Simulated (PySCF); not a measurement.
C7H2F4N2O2, SMILES o1c(C(F)(F)F)nnc1-c1oc(F)cc1. Atoms are numbered in the order given.

```xyz
17

F     -1.8435    -4.1281     0.0000
C     -0.6888    -3.5190     0.0000
C      0.5936    -3.9937     0.0000
C      1.4118    -2.8211     0.0000
C      0.5570    -1.7458     0.0000
C      0.7987    -0.3306     0.0000
N      1.9504     0.2841     0.0000
N      1.6700     1.6345     0.0000
C      0.3842     1.7392     0.0000
C     -0.4620     2.9821     0.0000
F     -1.2529     3.0131     1.0816
F     -1.2529     3.0131    -1.0816
F      0.3063     4.0651     0.0000
O     -0.2454     0.5389     0.0000
O     -0.7447    -2.1848     0.0000
H      0.9009    -5.0352     0.0000
H      2.4974    -2.7634     0.0000
```

The structure is a stationary point at B3LYP-D3(BJ)/def2-SVP. This is a generated structure with no PubChem entry under its InChIKey; it may be hypothetical. One conformer was computed; it need not be the lowest.

Computed with ωB97X/def2-SVP (PySCF).

ESP charges are fitted to the potential on shells at 1.4 to 2.0 van der Waals radii. Atomic charges (e):

```json
[
 {"atom": "F1", "Löwdin": "___", "Mulliken": "-0.12", "ESP fit": "-0.17", "meta-Löwdin": "-0.20"},
 {"atom": "C2", "Löwdin": "0.12", "Mulliken": "0.38", "ESP fit": "0.50", "meta-Löwdin": "0.45"},
 {"atom": "C3", "Löwdin": "___", "Mulliken": "-0.15", "ESP fit": "-0.35", "meta-Löwdin": "-0.21"},
 {"atom": "C4", "Löwdin": "-0.01", "Mulliken": "-0.01", "ESP fit": "-0.02", "meta-Löwdin": "-0.10"},
 {"atom": "C5", "Löwdin": "___", "Mulliken": "0.07", "ESP fit": "-0.41", "meta-Löwdin": "0.12"},
 {"atom": "C6", "Löwdin": "0.04", "Mulliken": "0.17", "ESP fit": "0.98", "meta-Löwdin": "0.29"},
 {"atom": "N7", "Löwdin": "___", "Mulliken": "-0.10", "ESP fit": "-0.46", "meta-Löwdin": "-0.21"},
 {"atom": "N8", "Löwdin": "-0.05", "Mulliken": "-0.06", "ESP fit": "-0.29", "meta-Löwdin": "-0.16"},
 {"atom": "C9", "Löwdin": "-0.03", "Mulliken": "-0.01", "ESP fit": "0.42", "meta-Löwdin": "0.22"},
 {"atom": "C10", "Löwdin": "0.16", "Mulliken": "0.59", "ESP fit": "0.49", "meta-Löwdin": "0.76"},
 {"atom": "F11", "Löwdin": "-0.05", "Mulliken": "-0.16", "ESP fit": "-0.16", "meta-Löwdin": "-0.25"},
 {"atom": "F12", "Löwdin": "-0.05", "Mulliken": "-0.16", "ESP fit": "-0.16", "meta-Löwdin": "-0.25"},
 {"atom": "F13", "Löwdin": "-0.03", "Mulliken": "-0.13", "ESP fit": "-0.18", "meta-Löwdin": "-0.24"},
 {"atom": "O14", "Löwdin": "___", "Mulliken": "-0.20", "ESP fit": "-0.43", "meta-Löwdin": "-0.24"},
 {"atom": "O15", "Löwdin": "___", "Mulliken": "-0.20", "ESP fit": "-0.11", "meta-Löwdin": "-0.24"},
 {"atom": "H16", "Löwdin": "___", "Mulliken": "0.05", "ESP fit": "0.20", "meta-Löwdin": "0.14"},
 {"atom": "H17", "Löwdin": "0.05", "Mulliken": "0.05", "ESP fit": "0.15", "meta-Löwdin": "0.14"}
]
```

Question: Complete the blanks. (An estimate is asked for; the answer gives what the named calculation found.)

Answer: 
- F1, Löwdin: 0.00
- C3, Löwdin: -0.12
- C5, Löwdin: -0.02
- N7, Löwdin: -0.09
- O14, Löwdin: 0.02
- O15, Löwdin: 0.01
- H16, Löwdin: 0.05

Question: Give the Mayer and Wiberg (Löwdin basis) orders of the bonds. (An estimate is asked for; the answer gives what the named calculation found.)

Answer: 
| bond | Mayer | Wiberg |
|---|---|---|
| F1–C2 | 1.20 | 1.39 |
| C2–C3 | 1.53 | 1.60 |
| C3–C4 | 1.18 | 1.28 |
| C4–C5 | 1.60 | 1.58 |
| C5–C6 | 1.04 | 1.13 |
| C6–N7 | 1.80 | 1.82 |
| N7–N8 | 1.16 | 1.33 |
| N8–C9 | 1.80 | 1.90 |
| C9–C10 | 0.92 | 1.01 |
| C10–F11 | 1.18 | 1.33 |
| C10–F12 | 1.18 | 1.33 |
| C10–F13 | 1.21 | 1.35 |
| C6–O14 | 1.16 | 1.28 |
| C9–O14 | 1.11 | 1.28 |
| C2–O15 | 1.17 | 1.35 |
| C5–O15 | 1.10 | 1.21 |
| C3–H16 | 1.00 | 0.94 |
| C4–H17 | 1.01 | 0.93 |
